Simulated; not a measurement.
Reactions of `Cl[SiH2][O][GeH3]`.

Isolated molecules relaxed with PBE0-D4/def2-TZVP; ΔE leaves out vibrations. CBS: MP2 limit from def2 TZ/QZ plus the TZ coupled-cluster correction, frozen cores. DFT in def2-TZVPP. For Ge outer-core shells are correlated without core-valence functions, which leaves a few kJ/mol of doubt a bond. Scalar relativity is left out up to krypton. One conformer a species, not always the lowest.

```csv
reaction,CCSD(T)/CBS(def2) (kJ/mol)
`Cl[SiH2][O][GeH3]` + `BN(C)C=C` → `B[N]([GeH3])C=C` + `CO[SiH2]Cl`,72
`Cl[SiH2][O][GeH3]` + `O/C=N/CF` → `O[SiH](Cl)[O][GeH3]` + `C=NCF`,-133
`Cl[SiH2][O][GeH3]` + `BN=C=C` → `C=C=N[SiH2]Cl` + `B[O][GeH3]`,30
`Cl[SiH2][O][GeH3]` + `Cl[C]1=[CH][GeH2]1` → `Cl[SiH](Cl)[O][GeH3]` + `[CH]1=[CH][GeH2]1`,?
```

(1) Fill in the missing values. (An estimate is asked.)

Largest T1 diagnostic: 0.017, for `BN=C=C`.

## Answers

(1) The program gave: `Cl[SiH2][O][GeH3]` + `Cl[C]1=[CH][GeH2]1` → `Cl[SiH](Cl)[O][GeH3]` + `[CH]1=[CH][GeH2]1`: -160.7 kJ/mol.

Wall times of runs on species here: PBE0-D4/def2-TZVP vibrational analysis (10 runs), 59 s to 7.6 min each. They ran on 2 to 4 threads of various AMD EPYC, Arm Neoverse and Intel Xeon processors (where recorded). Some shared hosts; development build.
